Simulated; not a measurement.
Numerical settings for the astatine ion At3+, [Hg] 6p2. Method: Dirac Kohn-Sham, BLYP, spin-unpolarised, spherical densities, finite nucleus; open shells fill j = l - 1/2 first; Fermi nuclear charge, rms radius 5.5391 fm; computed with a radial shooting solver on a logarithmic mesh with Libxc functionals. The defaults (mesh step 0.008 in ln r, mesh end at 40 bohr or more with all orbitals vanishing there, Anderson mixing 0.5 over 9 steps, residual threshold near 1e-9 with the energy settled to 1e-9 hartree or 1e-11 of itself, here a cap of 79 iterations) give E = -22918.775 hartree and 6p1/2 at -34.691 eV in 15 iterations. Run on one thread of a shared host, so times are rough (Intel(R) Xeon(R) Platinum 8559C): 0.19 s of CPU time, 0.19 s wall, 15 iterations on 2259 mesh points. Changes against that run (0 stands for a change within the tolerance of the run):

\begin{tabular}{lrrrrr}
setting & iterations & converged & E (mhartree) & e(6p1/2) (meV) & CPU (s) \\ \hline
mesh step in ln r 0.12 & 4 & no & diverged & - & 0.01 \\
mesh step in ln r 0.02 & 15 & yes & +0.00134 & 0 & 0.08 \\
mesh step in ln r 0.05 & 15 & yes & +0.281 & +0.0294 & 0.04 \\
mesh end (bohr) 1 & 15 & no & diverged & - & 0.57 \\
mesh end (bohr) 12 & 15 & yes & 0 & 0 & 0.16 \\
residual threshold 0.001 & 9 & yes & 0 & +2.09 & 0.12 \\
residual threshold 1e-16 & 79 & no & 0 & 0 & 0.41 \\
mixing 0.01 & 22 & yes & 0 & 0 & 0.23 \\
linear mixing, mixing 0.2 & 79 & no & 0 & 0 & 0.61 \\
linear mixing, mixing 0.8 & 59 & yes & 0 & 0 & 0.55 \\
mixing history 3 & 16 & yes & 0 & 0 & 0.18 \\
iteration cap 3 & 3 & no & +94.1 & -1.47e+03 & 0.06 \\
\end{tabular}

No run marked as converged misses the energy by more than 1 mhartree. A mesh that ends early acts as a hard wall.
